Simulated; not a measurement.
Reactions of `O[Si](F)(Cl)[TeH]`.

Program: an electronic-structure code. Geometries: PBE0-D4/def2-TZVP. ΔE: electronic, gas phase. CBS: MP2 limit from def2 TZ/QZ plus the TZ coupled-cluster correction, frozen cores. This one scheme is used for every species. def2 core potentials past Kr. For Br, Ge, Te outer-core shells are correlated without core-valence functions, which leaves a few kJ/mol of doubt a bond. Scalar relativity is left out up to krypton. Each species was taken in one conformer, which may not be the lowest.

Task: Order these by ΔE at CCSD(T)/CBS, lowest first. (Best estimate.)
A. `O[Si](F)(Cl)[TeH]` + `NCO[SiH3]` → `NC[TeH]` + `O[Si](F)(Cl)O[SiH3]`
B. `O[Si](F)(Cl)[TeH]` + `[OH][GeH2][Br]` → `O[Si](F)(Cl)Br` + `[OH][GeH2][TeH]`
C. `O[Si](F)(Cl)[TeH]` + H₂O → `O[Si](O)(F)Cl` + H₂Te
D. `O[Si](F)(Cl)[TeH]` + `[SiH3]C1=NC1` → `O[Si](F)([SiH3])Cl` + `[TeH]C1=NC1`

Result: A (-100.9 kJ/mol), C (-58.1 kJ/mol), B (-17.8 kJ/mol), D (+82.3 kJ/mol).

Largest T1 diagnostic: 0.012, for `[TeH]C1=NC1`.

Wall-clock times of runs on species here: PBE0-D4/def2-TZVP vibrational analysis (11 runs), 0.8 s to 3.1 min each. They ran on 2 to 4 threads of various AMD EPYC, Arm Neoverse and Intel Xeon processors (where recorded). Some shared hosts; development build.
